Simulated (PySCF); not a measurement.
A geometry optimisation on C3H12HfO3SSi.

Computed with PBE0-D3(BJ)/def2-SVP geometry optimisation, gas phase, def2 core potentials past Kr (PySCF 2.14.0). Start geometry: GFN2-xTB. The command runs a driver script over a list of jobs; the input below is this job's line of settings and its coordinates in Å.

Command:
```bash
OMP_NUM_THREADS=1 python probes_run.py task.json out
```

Input:
```
{"job": {"xc": "PBE0", "basis": "def2-SVP", "d3": "d3bj", "grid": 1, "maxiter": 40, "shake": 0.03, "kind": "geom"}, "charge": 0, "multiplicity": 1}
Hf    -0.290300     0.087570    -0.261910
O     -1.715110    -0.801900     0.584540
C     -2.397990     0.013730     1.512670
O      0.509030    -0.865780    -1.628720
C     -0.020230    -2.224520    -1.579240
O      0.889820     0.528400     1.047720
C      1.655990    -0.654540     1.331040
S     -1.098060     2.290550    -1.084520
Si     0.918340     2.767160    -1.156930
H     -1.619940     0.402450     2.305970
H     -2.882510     0.857500     1.079140
H     -3.068060    -0.573720     2.095030
H      0.069730    -2.588660    -0.565350
H     -1.131270    -2.283860    -1.778530
H      0.547840    -2.836560    -2.266000
H      0.945140    -1.428040     1.647110
H      2.322620    -0.425570     2.157010
H      2.196020    -0.936490     0.469660
H      0.941310     3.831390    -2.159840
H      1.654520     1.648810    -1.729680
H      1.386350     3.208070     0.051250
```

What does the run print?

```
step   0  E = -1081.93622030  max force = 0.067907
step   1  E = -1081.98275826  max force = 0.021715
step   2  E = -1081.99310415  max force = 0.015997
step   3  E = -1082.00247024  max force = 0.013536
step   4  E = -1082.00993214  max force = 0.012931
step   5  E = -1082.01582379  max force = 0.018871
step   6  E = -1082.02454489  max force = 0.013193
step   7  E = -1082.02830614  max force = 0.006221
step   8  E = -1082.03046552  max force = 0.004257
step   9  E = -1082.03140502  max force = 0.007125
step  10  E = -1082.03196523  max force = 0.002235
step  11  E = -1082.03212881  max force = 0.001243
step  12  E = -1082.03217532  max force = 0.001025
step  13  E = -1082.03224720  max force = 0.000508
step  14  E = -1082.03226932  max force = 0.000418
step  15  E = -1082.03230127  max force = 0.000382
step  16  E = -1082.03231465  max force = 0.000271
optimisation converged
```

Energies in Eh; «max force» is the largest Cartesian gradient component in Eh/bohr.

How much energy does the optimisation release, in kJ/mol?

E(step 0) − E(last step) = 0.096094 Eh, which is 252.3 kJ/mol.

Give the first gradient maximum in eV/Å.

With 1 Eh/bohr = 51.422 eV/Å, 3.492 eV/Å.

In short: final energy -1082.03231 Eh after 16 steps; dipole 3.22 D.

Where do the atoms end?

1.163 Å rms from the input after alignment:
```
atom  x, y, z in Å
Hf1   -0.4727    0.1709    0.1485
O2    -2.0665   -0.0113    1.2049
C3    -3.1830   -0.3002    1.9690
O4    -0.4645   -1.0974   -1.2974
C5    -0.3685   -1.9665   -2.3684
O6     1.1083   -0.0040    1.2276
C7     2.2755   -0.1705    1.9503
S8    -0.5154    2.4868   -0.7468
Si9    1.4377    2.3713   -1.5947
H10   -2.9326   -0.3330    3.0439
H11   -3.9615    0.4692    1.8260
H12   -3.6167   -1.2766    1.6882
H13   -0.2559   -3.0100   -2.0248
H14   -1.2712   -1.9143   -3.0021
H15    0.5041   -1.7216   -3.0000
H16    2.1446   -0.9210    2.7496
H17    2.5815    0.7789    2.4236
H18    3.1014   -0.5072    1.2990
H19    1.4414    2.9175   -2.9839
H20    1.8868    0.9386   -1.6663
H21    2.4405    3.1164   -0.7759
```

Hardware: an Arm Neoverse V2 with one thread, no GPU (shared host). Cost: 8.9 min, 1.1 GiB resident at most.
Labels such as C1 count atoms from 1, the log's own numbers from 0.
